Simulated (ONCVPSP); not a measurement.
# germanium (Ge): ONCV pseudisation with PBEsol, scalar-relativistic reference atom.

Input for ONCVPSP 4.0.1:

```
# ATOM AND REFERENCE CONFIGURATION
# atsym  z   nc   nv     iexc    psfile
  Ge 32.00    3    5  -116133      upf
#
#   n    l    f
    1    0    2.00
    2    0    2.00
    2    1    6.00
    3    0    2.00
    3    1    6.00
    3    2   10.00
    4    0    2.00
    4    1    2.00
#
# PSEUDOPOTENTIAL AND OPTIMIZATION
# lmax
    3
#
#   l,   rc,      ep,       ncon, nbas, qcut
    0    1.00    0.00    4    8   10.70
    1    1.05    0.00    4    7   14.70
    2    1.00    0.00    3    8   16.40
    3    1.10    0.39    5    9   10.70
#
# LOCAL POTENTIAL
# lloc, lpopt,  rc(5),   dvloc0
    4    5    0.90    0.00
#
# VANDERBILT-KLEINMAN-BYLANDER PROJECTORs
# l, nproj, debl
    0    2    3.20
    1    2    4.00
    2    2    1.20
    3    1    3.60
#
# MODEL CORE CHARGE
# icmod, fcfact, rcfact
    0    0.00    0.00
#
# LOG DERIVATIVE ANALYSIS
# epsh1, epsh2, depsh
   -8.00    5.00    0.04
#
# OUTPUT GRID
# rlmax, drl
    6.00    0.01
#
# TEST CONFIGURATIONS
# ncnf
    4
# nvcnf
#   n    l    f
    5
    3    0    2.00
    3    1    6.00
    3    2   10.00
    4    0    2.00
    4    1    1.00
#
    5
    3    0    2.00
    3    1    6.00
    3    2   10.00
    4    0    2.00
    4    1    0.00
#
    5
    3    0    2.00
    3    1    6.00
    3    2   10.00
    4    0    1.00
    4    1    0.00
#
    5
    3    0    2.00
    3    1    6.00
    3    2   10.00
    4    0    0.00
    4    1    0.00
#
```

Command:

```bash
oncvpsp.x < Ge.dat > Ge.out
```

Resulting log (shortened: citation, most of the input echo, consistency checks and plot data are left out):

```
ONCVPSP  (Optimized Norm-Conservinng Vanderbilt PSeudopotential)
scalar-relativistic version 4.0.1

#   n    l    f        energy (Ha)
    1    0    2.00    -4.0247926E+02
    2    0    2.00    -5.0369946E+01
    2    1    6.00    -4.4028549E+01
    3    0    2.00    -6.1781554E+00
    3    1    6.00    -4.2418163E+00
    3    2   10.00    -1.0772108E+00
    4    0    2.00    -4.3157489E-01
    4    1    2.00    -1.4321623E-01

Reference configufation results
  iterations    26
  all-electron total energy (Ha)   -2.09729404D+03

Begin loop to  construct optimized pseudo wave functions
and semi-local pseudopoentials for all angular momenta

Calculating optimized projector #   1

 for l=   0

    Fraction of norm inside rc  0.931010
    Optimizing pswf for qcut=  10.68 a_B^-1,  ecut=  57.02 Ha
    Residual kinetic energy error=  8.18D-05 Ha

    Energy error per electron        Cutoff
         Ha          eV             Ha
         0.01000     0.27211       34.05
         0.00100     0.02721       46.30
         0.00010     0.00272       56.23
         0.00001     0.00027      169.44

Calculating optimized projector #   2

 for l=   0

    Fraction of norm inside rc  0.046055
    Optimizing pswf for qcut=  10.68 a_B^-1,  ecut=  57.02 Ha
    Residual kinetic energy error=  5.75D-05 Ha

    Energy error per electron        Cutoff
         Ha          eV             Ha
         0.01000     0.27211       15.35
         0.00100     0.02721       42.66
         0.00010     0.00272       54.25
         0.00001     0.00027      123.20

Calculating optimized projector #   1

 for l=   1

    Fraction of norm inside rc  0.925193
    Optimizing pswf for qcut=  14.68 a_B^-1,  ecut= 107.80 Ha
    Residual kinetic energy error=  4.93D-08 Ha

    Energy error per electron        Cutoff
         Ha          eV             Ha
         0.01000     0.27211       50.42
         0.00100     0.02721       64.12
         0.00010     0.00272       76.35
         0.00001     0.00027       86.50

Calculating optimized projector #   2

 for l=   1

    Fraction of norm inside rc  0.024419
    Optimizing pswf for qcut=  14.68 a_B^-1,  ecut= 107.80 Ha
    Residual kinetic energy error=  1.92D-09 Ha

    Energy error per electron        Cutoff
         Ha          eV             Ha
         0.01000     0.27211       32.45
         0.00100     0.02721       47.72
         0.00010     0.00272       61.50
         0.00001     0.00027       73.48

   Wellstate for l =  2  n =  4
     eigenvalue =   0.1228
     asymptotic potential =   0.6228
     half-point radius = 11.5346

Calculating optimized projector #   1

 for l=   2

    Fraction of norm inside rc  0.797215
    Optimizing pswf for qcut=  16.42 a_B^-1,  ecut= 134.76 Ha
    Residual kinetic energy error=  9.08D-07 Ha

    Energy error per electron        Cutoff
         Ha          eV             Ha
         0.01000     0.27211       88.14
         0.00100     0.02721      103.30
         0.00010     0.00272      115.20
         0.00001     0.00027      124.55

Calculating optimized projector #   2

 for l=   2

    Fraction of norm inside rc  0.006354
    Optimizing pswf for qcut=  16.42 a_B^-1,  ecut= 134.76 Ha
    Residual kinetic energy error=  1.86D-08 Ha

    Energy error per electron        Cutoff
         Ha          eV             Ha
         0.01000     0.27211       48.66
         0.00100     0.02721       72.91
         0.00010     0.00272       92.40
         0.00001     0.00027      107.42

   Wellstate for l =  3  n =  4
     eigenvalue =   0.3900
     asymptotic potential =   0.8900
     half-point radius =  8.1940

Calculating optimized projector #   1

 for l=   3

    Fraction of norm inside rc  0.000149
    Optimizing pswf for qcut=  10.69 a_B^-1,  ecut=  57.18 Ha
    Residual kinetic energy error=  1.43D-07 Ha

    Energy error per electron        Cutoff
         Ha          eV             Ha
         0.01000     0.27211        1.33
         0.00100     0.02721        3.38
         0.00010     0.00272       11.09
         0.00001     0.00027       27.44

Construct Vanderbilt / Kleinmman-Bylander projectors

B matrix Hermiticity error, ll=   0
   1   2    1.0243E-03

  Orthonormal projector coefficients  1.6259E+01  2.7054E+00

B matrix Hermiticity error, ll=   1
   1   2    4.7546E-04

  Orthonormal projector coefficients -1.8827E+00  1.1529E+00

B matrix Hermiticity error, ll=   2
   1   2    5.5849E-05

  Orthonormal projector coefficients -1.8753E+01 -4.8483E+00

Pseudoatom total energy -290.777769

Diagnostic tests using Vanderbilt-Kleinman-Bylander pseudopotentials
  1 or more projectors used as specified by nproj input data

   l    rcore       rmatch      e in        delta e   norm test  slope test

   0   1.0001943   1.0305623  -6.1781554   0.0000275   1.0002507   1.0002401
   0   1.0001943   1.0305623  -0.4315749   0.0000231   1.0001010   1.0000761

   1   1.0555193   1.0875672  -4.2418163   0.0000581   1.0002615   1.0002815
   1   1.0555193   1.0875672  -0.1432162   0.0000150   1.0001237   1.0000909

   2   1.0001943   1.0305623  -1.0772108  -0.0000473   1.0002069   1.0002190
   2   1.0001943   1.0305623   0.1227892  -0.0000130   1.0003691   1.0003691

   3   1.1006571   1.1340755   0.3900000   0.0001152   1.0000048   1.0000048

 Testing for bound ghosts
   n   l    E NL Schr. Eq   E Basis Diag.   E Cutoff

   1   0       -6.178128       -6.178124    263.81
   2   0       -0.431552       -0.208356    263.81

   2   1       -4.241758       -4.241747    200.89
   3   1       -0.143201        0.186838    200.89

   3   2       -1.077258       -1.074529    344.68

 Testing for highly-localized positive-energy ghosts
       l    <radius>/rc     E Basis Diag.   E Cutoff

Test configuration 0

   n   l     f        eae           eps        diff
   1   0  2.0000 -402.47925915
   2   0  2.0000  -50.36994596
   2   1  6.0000  -44.02854919
   3   0  2.0000   -6.17815540   -6.17812788    2.75D-05
   3   1  6.0000   -4.24181632   -4.24175823    5.81D-05
   3   2 10.0000   -1.07721084   -1.07725812   -4.73D-05
   4   0  2.0000   -0.43157489   -0.43155179    2.31D-05
   4   1  2.0000   -0.14321623   -0.14320126    1.50D-05

    Total energies and differences
      AE_ref= -2.09729404D+03  AE_tst= -2.09729404D+03  dif=  0.00D+00
      PS_ref= -2.90777769D+02  PS_tst= -2.90777769D+02  dif= -3.41D-13
      PSP excitation error=  3.41D-13

Test configuration 1

   n   l     f        eae           eps        diff
   1   0  2.0000 -402.81481964
   2   0  2.0000  -50.70273372
   2   1  6.0000  -44.36169648
   3   0  2.0000   -6.51055147   -6.51053966    1.18D-05
   3   1  6.0000   -4.57423367   -4.57412602    1.08D-04
   3   2 10.0000   -1.40889149   -1.40897465   -8.32D-05
   4   0  2.0000   -0.73106627   -0.73103256    3.37D-05
   4   1  1.0000   -0.41368296   -0.41365317    2.98D-05

    Total energies and differences
      AE_ref= -2.09729404D+03  AE_tst= -2.09702014D+03  dif=  2.74D-01
      PS_ref= -2.90777769D+02  PS_tst= -2.90503855D+02  dif=  2.74D-01
      PSP excitation error= -1.35D-05

Test configuration 2

   n   l     f        eae           eps        diff
   1   0  2.0000 -403.22436181
   2   0  2.0000  -51.10592045
   2   1  6.0000  -44.76566347
   3   0  2.0000   -6.91266269   -6.91274082   -7.81D-05
   3   1  6.0000   -4.97630339   -4.97613691    1.66D-04
   3   2 10.0000   -1.80910453   -1.80929350   -1.89D-04
   4   0  2.0000   -1.07613442   -1.07608658    4.78D-05

    Total energies and differences
      AE_ref= -2.09729404D+03  AE_tst= -2.09645239D+03  dif=  8.42D-01
      PS_ref= -2.90777769D+02  PS_tst= -2.89936072D+02  dif=  8.42D-01
      PSP excitation error= -5.10D-05

Test configuration 3

   n   l     f        eae           eps        diff
   1   0  2.0000 -403.75293915
   2   0  2.0000  -51.62171909
   2   1  6.0000  -45.28256486
   3   0  2.0000   -7.42891696   -7.42941382   -4.97D-04
   3   1  6.0000   -5.49206982   -5.49217725   -1.07D-04
   3   2 10.0000   -2.31953567   -2.32026450   -7.29D-04
   4   0  1.0000   -1.48424128   -1.48417068    7.06D-05

    Total energies and differences
      AE_ref= -2.09729404D+03  AE_tst= -2.09517392D+03  dif=  2.12D+00
      PS_ref= -2.90777769D+02  PS_tst= -2.88657513D+02  dif=  2.12D+00
      PSP excitation error= -1.35D-04

Test configuration 4

psatom: WARNING lschvkbb convergence error n,l,iter=   3   1   4
ea(ii),et,emin,emax -1.559668E-01 -1.715634E-01 -1.715634E-01 -1.715634E-01
run_config: WARNING for fully non-local PS atom, stg. 1
 WARNING no output for configuration 5
```

The run took about 3.8 s on one core of a shared server CPU.
